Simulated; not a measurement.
Input:

Input:
```yaml
crystal:
  periodic: [false, false, false]
  atoms:
    - {symbol: C, position_ang: [1.89810304, -0.00695638, -0.13375735]}
    - {symbol: C, position_ang: [0.71704237, -0.18849680, 0.06093693]}
    - {symbol: C, position_ang: [-0.77587317, -0.34474074, 0.26312233]}
    - {symbol: O, position_ang: [-1.51511058, 0.61783038, -0.26041654]}
    - {symbol: H, position_ang: [2.92521377, 0.18217212, -0.32181517]}
    - {symbol: H, position_ang: [-0.86507089, -0.48866269, 1.38731378]}
    - {symbol: H, position_ang: [-0.97489164, -1.39498896, -0.12397777]}
basis:
  gaussian:
    orbitals: aug-cc-pVDZ
total_charge: -1
magnetization: {spin_polarized: false}
correlation: {method: ccsd_t, electrons: outside_noble_gas}
output: {forces: true}
```

### Question
Which total energy does the run end on?

### Answer
-190.79349 Eh (CCSD(T)/aug-cc-pVDZ). The basis has 119 functions. The run takes roughly 2.0 core-minutes.

It need not be the lowest isomer of its formula. Whether it binds its extra electron was not tested at this geometry.
